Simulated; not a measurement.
Start from `C=C([SeH])B[SiH3]` and change one atom or group to get `C=C(O)B[SiH3]`.

PBE0-D4/def2-TZVP geometries, multiplicity 1. Each molecule was computed in one conformer, which needn't be the lowest.

Scalar relativity is left out up to krypton.

```
                                        property  `C=C([SeH])B[SiH3]`
         HOMO–LUMO gap (ωB97M-V/def2-TZVPP) / eV                 7.97
           HOMO energy (ωB97M-V/def2-TZVPP) / eV                -8.68
size of the dipole moment (B3LYP/def2-TZVPP) / D                 1.11
            HOMO–LUMO gap (PBE0/def2-TZVPP) / eV                 3.90
             HOMO energy (B3LYP/def2-TZVPP) / eV                -6.37
               HOMO energy (PBE/def2-TZVPP) / eV                -5.58
```

Problem. What does the change do to each property? (An estimate is asked.)

Solution. The program gave:
| property | `C=C(O)B[SiH3]` | shift |
| --- | --- | --- |
| HOMO–LUMO gap (ωB97M-V/def2-TZVPP) / eV | 8.80 | 0.83 |
| HOMO energy (ωB97M-V/def2-TZVPP) / eV | -9.45 | -0.77 |
| size of the dipole moment (B3LYP/def2-TZVPP) / D | 0.49 | -0.62 |
| HOMO–LUMO gap (PBE0/def2-TZVPP) / eV | 4.65 | 0.75 |
| HOMO energy (B3LYP/def2-TZVPP) / eV | -7.04 | -0.67 |
| HOMO energy (PBE/def2-TZVPP) / eV | -6.14 | -0.56 |

With PBE0 the HOMO falls by 0.67 eV and the LUMO rises by 0.07 eV, so the gap widens by about 0.74 eV. PBE moves the HOMO by -0.56 eV and ωB97M-V by -0.77 eV. Dipoles are sizes alone; their direction can turn.

B3LYP here is the variant with VWN-RPA as its local correlation; programs differ in this.

Spin–orbit coupling is left out; it splits and shifts lone-pair levels of the heavy atoms by tenths of an eV.

Wall-clock times of runs on species here (12 atoms): PBE0-D4/def2-TZVPP single point (2 runs), 2.8 to 6 s each; B97M-V/def2-TZVPP single point, 15 s; wB97M-V/def2-TZVPP single point (2 runs), 11 to 21 s each; PBE0-D4/def2-TZVP relaxation (2 runs), 91 s to 4.3 min each; PBE0-D4/def2-TZVP vibrational analysis, 4.6 min. They ran on 4 threads of Arm Neoverse V1 (where recorded). Some hosts were shared with other jobs. The program was a development build.
